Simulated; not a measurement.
Reactions of `N#CC[SiH3]`.

Gas-phase electronic energies from the program, PBE0-D4/def2-TZVP geometries. CCSD(T)/CBS is the MP2 limit (def2-TZVPP, def2-QZVPP) plus CCSD(T) − MP2 in def2-TZVPP, frozen cores. This one scheme is used for every species. Functionals use def2-TZVPP. For Ge, Se outer-core shells are correlated without core-valence functions, which leaves a few kJ/mol of doubt a bond. Scalar relativity is left out up to krypton. Each species was taken in one conformer, which may not be the lowest.

```
                                                                  reaction  CCSD(T)/CBS(def2) (eV)
  `N#CC[SiH3]` + `[OH][GeH]([F])[SH]` → `[OH][GeH]([F])[S][SiH3]` + `CC#N`                   -0.72
                   `N#CC[SiH3]` + `CC(C)C#N` → `CC(C)(C#N)C#N` + `C[SiH3]`                       ?
              `N#CC[SiH3]` + `O[SiH2][SeH]` → `O[SiH2][Se][SiH3]` + `CC#N`                   -0.77
`N#CC[SiH3]` + `[NH2][AlH][SiH3]` → `[NH2][Al]([SiH3])[CH2][SiH3]` + `C#N`                       ?
                               `N#CC[SiH3]` + `BNC` → `CNB[SiH3]` + `CC#N`                    0.07
                   `N#CC[SiH3]` + `C=C[Se]CC` → `CC[Se][SiH3]` + `C=CCC#N`                   -0.62
                          `N#CC[SiH3]` + `C[SeH]` → `C[Se]C#N` + `C[SiH3]`                    0.11
                   `N#CC[SiH3]` + `NC(O)(F)F` → `NC(F)(F)O[SiH3]` + `CC#N`                       ?
                                             `N#CC[SiH3]` → `CC1=N[SiH2]1`                    0.93
                                   `N#CC[SiH3]` + `CCO` → `CCOCC#N` + SiH₄                    0.88
```

**Question.** Fill in the missing values. (Best estimate.)

**Answer.** Computed: `N#CC[SiH3]` + `CC(C)C#N` → `CC(C)(C#N)C#N` + `C[SiH3]`: +0.23 eV; `N#CC[SiH3]` + `[NH2][AlH][SiH3]` → `[NH2][Al]([SiH3])[CH2][SiH3]` + `C#N`: -0.29 eV; `N#CC[SiH3]` + `NC(O)(F)F` → `NC(F)(F)O[SiH3]` + `CC#N`: -0.94 eV.

Largest T1 diagnostic: 0.015, for `CC1=N[SiH2]1`.

Wall times of runs on species here (3 to 15 atoms): PBE0-D4/def2-TZVPP single point (25 runs), 0.3 to 9 s each on 2 to 4 threads, plus one NVIDIA H100 GPU for 4 of the runs; PBE0-D4/def2-TZVP vibrational analysis (18 runs), 3.6 s to 3.5 min each on 2 to 4 threads, plus one NVIDIA H100 GPU for one of the runs. They ran on various AMD EPYC, Arm Neoverse and Intel Xeon processors (where recorded). Some hosts and some GPUs were shared with other jobs. The program was a development build.
